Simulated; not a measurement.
The tellurium ion Te4+, configuration [Kr] 4d10 5s2. Calculated with a radial shooting solver on a logarithmic mesh with Libxc functionals: non-relativistic Kohn-Sham, PBE, spin-polarised, spherical densities, point nucleus; relativity is left out, which matters for an element this heavy.

Radial electron density D(r) = 4 pi r^2 rho(r):

| r (bohr) | D(r) (e/bohr) |
|---|---|
| 0.001106 | 1.359 |
| 0.001463 | 2.292 |
| 0.001936 | 3.819 |
| 0.002562 | 6.265 |
| 0.003362 | 9.933 |
| 0.004449 | 15.53 |
| 0.005886 | 23.43 |
| 0.007726 | 33.37 |
| 0.01022 | 45.19 |
| 0.01353 | 56.51 |
| 0.0179 | 64.03 |
| 0.02349 | 65.00 |
| 0.03108 | 60.48 |
| 0.04113 | 57.43 |
| 0.05441 | 64.41 |
| 0.07142 | 78.80 |
| 0.0945 | 85.10 |
| 0.125 | 73.01 |
| 0.1654 | 61.62 |
| 0.2172 | 68.10 |
| 0.2873 | 68.21 |
| 0.3802 | 42.27 |
| 0.499 | 23.27 |
| 0.6603 | 25.73 |
| 0.8736 | 23.88 |
| 1.156 | 12.49 |
| 1.517 | 4.867 |
| 2.007 | 1.897 |
| 2.656 | 0.5818 |
| 3.514 | 0.08371 |
| 4.613 | 0.004252 |

D(r) has 4 maxima, at r = 0.0213, 0.0901, 0.253, 0.739 bohr, and minima at 0.0402, 0.169, 0.536 bohr, inside which lie 2.01, 11.36, 29.00 electrons.

The run behind this needed 0.18 s of wall time on one thread (processor not recorded).
